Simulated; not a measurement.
The numbers below are computed, except where a source is named.
Neutral technetium, configuration [Kr] 4d5 5s1.5 6s0.5 (fractional occupations, a model configuration).

Level of theory: scalar-relativistic Kohn-Sham, SOGGA, spin-polarised, spherical densities, point nucleus; open shells are filled with parallel spins first (spin-orbit coupling, left out, can overturn this in heavy ions) (a radial shooting solver on a logarithmic mesh with Libxc functionals).

Energy parts (eV):
| part | energy |
|---|---|
| total | -116549.075 |
| kinetic | 120343.924 |
| electron-nucleus | -280894.351 |
| Hartree | 47423.085 |
| exchange-correlation | -3421.732 |

Orbitals (lengths in bohr, moments of r in powers of bohr; r(max) is where P^2 peaks):
| orbital | occ. | eigenvalue (eV) | r(max) |
|---|---|---|---|
| 1s up | 1 | -20857.21 | 0.02229 |
| 1s down | 1 | -20857.21 | 0.02229 |
| 2s up | 1 | -2977.349 | 0.1262 |
| 2s down | 1 | -2976.728 | 0.1262 |
| 2p up | 3 | -2665.334 | 0.1009 |
| 2p down | 3 | -2664.862 | 0.1009 |
| 3s up | 1 | -519.7066 | 0.3725 |
| 3s down | 1 | -519.3365 | 0.3726 |
| 3p up | 3 | -417.3316 | 0.3658 |
| 3p down | 3 | -416.9179 | 0.3659 |
| 3d up | 5 | -251.5725 | 0.3112 |
| 3d down | 5 | -250.9660 | 0.3114 |
| 4s up | 1 | -76.3223 | 0.9510 |
| 4s down | 1 | -73.1601 | 0.9464 |
| 4p up | 3 | -48.4468 | 1.026 |
| 4p down | 3 | -45.0162 | 1.019 |
| 4d up | 5 | -9.8577 | 1.276 |
| 5s up | 1 | -7.2416 | 2.624 |
| 4d down | 0 | -6.2741 | 1.265 |
| 5s down | 0.5 | -5.1759 | 2.785 |
| 5p up | 0 | -2.8828 | 3.322 |
| 5p down | 0 | -1.7432 | 3.775 |
| 6s up | 0.5 | -1.0509 | 9.215 |
| 5d up | 0 | -0.3081 | 10.21 |

The highest occupied level is 6s up at -1.051 eV. The configuration is held as typed, so some empty levels lie below it. Spin moment in Bohr magnetons: 6. Summed over all electrons, <r^2> = 105.5 bohr^2, which gives a Langevin (diamagnetic) susceptibility term of -83.6 x 10^-6 cm^3/mol. The density falls to 0.001 e/bohr^3 at r = 4.48 bohr.

The run behind this took 0.32 s of wall time on one thread (processor not recorded).
